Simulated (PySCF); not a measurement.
# Spin–spin coupling constants

Molfile (atoms numbered from 1):
```
C6H8GeO
     RDKit          3D

 16 16  0  0  0  0  0  0  0  0999 V2000
   -2.5608   -0.4867    0.1102 C   0  0  0  0  0  0  0  0  0  0  0  0
   -1.5915    0.5951   -0.2928 C   0  0  0  0  0  0  0  0  0  0  0  0
   -1.9775    1.6434   -0.7581 O   0  0  0  0  0  0  0  0  0  0  0  0
   -0.1229    0.3362   -0.0999 C   0  0  0  0  0  0  0  0  0  0  0  0
    0.7836    1.2651   -0.4817 C   0  0  0  0  0  0  0  0  0  0  0  0
    2.5550    0.5697   -0.0864 Ge  0  0  0  0  0  4  0  0  0  0  0  0
    1.7418   -1.0470    0.6233 C   0  0  0  0  0  0  0  0  0  0  0  0
    0.4072   -0.9159    0.5006 C   0  0  0  0  0  0  0  0  0  0  0  0
   -3.5813   -0.1576   -0.1194 H   0  0  0  0  0  0  0  0  0  0  0  0
   -2.4758   -0.6996    1.1879 H   0  0  0  0  0  0  0  0  0  0  0  0
   -2.3450   -1.4263   -0.4225 H   0  0  0  0  0  0  0  0  0  0  0  0
    0.4531    2.2031   -0.9327 H   0  0  0  0  0  0  0  0  0  0  0  0
    3.4214    0.3500   -1.3381 H   0  0  0  0  0  0  0  0  0  0  0  0
    3.3393    1.3985    0.9445 H   0  0  0  0  0  0  0  0  0  0  0  0
    2.2093   -1.9327    1.0571 H   0  0  0  0  0  0  0  0  0  0  0  0
   -0.2862   -1.6959    0.8308 H   0  0  0  0  0  0  0  0  0  0  0  0
  1  2  1  0
  2  3  2  0
  2  4  1  0
  4  5  2  0
  5  6  1  0
  6  7  1  0
  7  8  2  0
  8  4  1  0
  1  9  1  0
  1 10  1  0
  1 11  1  0
  5 12  1  0
  6 13  1  0
  6 14  1  0
  7 15  1  0
  8 16  1  0
M  END
```

Couplings: B3LYP/pcJ-1 (pcSseg-1 on Ge) (without the spin–dipole term) in PySCF 2.14.0 with density-fitted response routines, geometry PBE0-D3(BJ)/def2-SVP; gas phase, one conformer, non-relativistic. Couplings are averaged over pairs made equivalent by symmetry, fast rotation or ring inversion, so a value needn't be that of the named pair in this geometry, while other rotamers aren't included; one pair stands for each set, and the list holds a selection of those of at least 0.8 Hz over up to four bonds, among pairs with at least one C or H atom (others weren't computed).

Isotopes: 13C, 1H, 17O. Couplings to quadrupolar nuclei such as 17O and 33S are rarely resolved in practice.

| pair | bonds | J (Hz) |
| --- | --- | --- |
| C1, C2 | 1 | 44.7 |
| C1, H9 | 1 | 134.4 |
| C2, O3 | 1 | 32.9 |
| C2, C4 | 1 | 53.1 |
| C4, C5 | 1 | 66.4 |
| C4, C8 | 1 | ? |
| C5, H12 | 1 | 185.0 |
| C7, C8 | 1 | 67.6 |
| C7, H15 | 1 | 181.0 |
| C8, H16 | 1 | 166.2 |
| C1, C4 | 2 | 15.7 |
| C2, H9 | 2 | -5.5 |
| C4, H12 | 2 | -3.4 |
| C5, H13 | 2 | 7.9 |
| C7, H13 | 2 | 7.7 |
| C1, C5 | 3 | ? |
| C2, C7 | 3 | 3.9 |
| C2, H16 | 3 | ? |
| O3, C5 | 3 | -2.9 |
| O3, H9 | 3 | ? |
| C4, H15 | 3 | ? |
| C5, H15 | 3 | ? |
| C8, H12 | 3 | 12.7 |
| C8, H13 | 3 | 3.8 |
| C8, H9 | 4 | ? |
| H12, H15 | 4 | ? |

Estimate the withheld couplings, with signs.

Answers


- 1J(C4,C8) = 58.0 Hz (bond length 1.486 Å)
- 3J(C1,C5) = 0.8 Hz (dihedral angle 178°)
- 3J(C2,H16) = 1.3 Hz (dihedral angle 0°)
- 3J(O3,H9) = -2.1 Hz
- 3J(C4,H15) = 12.9 Hz (dihedral angle 180°)
- 3J(C5,H15) = 2.4 Hz (dihedral angle 180°)
- 4J(C8,H9) = 1.1 Hz
- 4J(H12,H15) = 1.6 Hz

Relativistic effects of the heavier atoms present are left out.

The PySCF run behind this (16 atoms in its input) took 99 s of wall time on one thread of Arm Neoverse V2, with a peak memory of 1.5 GiB. The host was shared with other jobs, which can slow a run.
